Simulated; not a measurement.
Breaking the Ge2–H3 bond in GaGeH5 (SMILES [GaH2][GeH3]) (multiplicity 1 held, fragments rigid). Energies count from the point at 1.541 Å.
Geometry at that point (charge 0, multiplicity 1):
```xyz
7

Ga    -1.23044    -0.07769    -0.29200
Ge     1.15730     0.07023     0.27369
H      1.98202    -1.14288    -0.19966
H      1.78713     1.32897    -0.36154
H      1.35930     0.19977     1.79857
H     -2.21720     1.04515     0.20263
H     -1.80127    -1.26983    -1.14606
```

Restricted levels (R-, RO-) in cc, def2 and unpolarised 6-31G sets keep to the state of the molecule at rest. Unrestricted levels (U-) break spin symmetry where that is lower. Active spaces are followed from a long bond inwards. Curves can end on different states.

Frozen-core correlation. Filled d and f shells under p-block atoms count as core.

Programs: an electronic-structure code (Gaussian orbitals).

```
level                                  energy at R = 4.932 Å (eV)
-------------------------------------  --------------------------
R-HF/cc-pVDZ                                                7.022
U-HF/cc-pVDZ                                                2.852
R-MP2/cc-pVDZ                                                   …
U-MP2/cc-pVDZ                                                   …
U-CCSD(T)/cc-pVDZ                                           3.560
R-CCSDT/cc-pVDZ                                             3.583
R-CCSDT(Q)/cc-pVDZ                                          3.536
FIC-NEVPT4(SD) on CASSCF(2,2)/cc-pVDZ                       3.543
FIC-MRCISD+Q on CASSCF(2,2)/cc-pVDZ                         3.566
```

Q: Some entries are withheld; supply them.

A: 
- R-MP2/cc-pVDZ, energy at R = 4.932 Å (eV): 4.861
- U-MP2/cc-pVDZ, energy at R = 4.932 Å (eV): 3.441

Doubts at one or more of the structures used: a restricted determinant that unrestricted orbitals would lower (R-HF/cc-pVDZ, R-MP2/cc-pVDZ, R-CCSDT/cc-pVDZ, R-CCSDT(Q)/cc-pVDZ); a spin-contaminated determinant (U-HF/cc-pVDZ, U-MP2/cc-pVDZ, U-CCSD(T)/cc-pVDZ); other coupled-cluster roots lie near (R-CCSDT/cc-pVDZ, R-CCSDT(Q)/cc-pVDZ); T1 above 0.05 (R-CCSDT/cc-pVDZ, R-CCSDT(Q)/cc-pVDZ).

The program is a code for electronic structure.
